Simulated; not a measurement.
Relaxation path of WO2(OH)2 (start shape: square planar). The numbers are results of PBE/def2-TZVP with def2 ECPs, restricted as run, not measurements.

```xyz
7

W     -0.4312    -0.4312     0.0000
O      1.9404    -0.4312     0.0000
H      2.3503    -0.4312     0.8791
O     -0.4312     1.9404     0.0000
H     -0.4312     2.3503    -0.8791
O     -2.5657    -0.4312     0.0000
O     -0.4312    -2.5657     0.0000
```
Charge 0, spin multiplicity 1.

Energy above the end point at the optimiser's evaluations (trial steps that it rejected included):

(evaluation, kcal/mol): (1, 257.35); (2, 164.74); (3, 139.03); (4, 97.22); (5, 76.12); (6, 56.51); (7, 38.57); (8, 22.26); (9, 10.68); (10, 3.92); (11, 2.00); (12, 0.92); (13, 0.64); (14, 0.37); (15, 0.18); (16, 0.05); (17, 0.01); (18, 0.00); (19, 0.00); (20, 0.00)

Distances along the way (Å):

```csv
evaluation,W1–O4,W1–O2,W1–O7
1,2.37,2.37,2.13
4,2.00,1.99,1.73
8,1.90,1.90,1.75
12,1.90,1.90,1.73
16,1.90,1.90,1.73
20,1.90,1.90,1.73
```

Outcome: the intended bonds are there, in a shape that is tetrahedral; minimum (C2). Spin–orbit coupling is left out, which matters for heavy atoms.
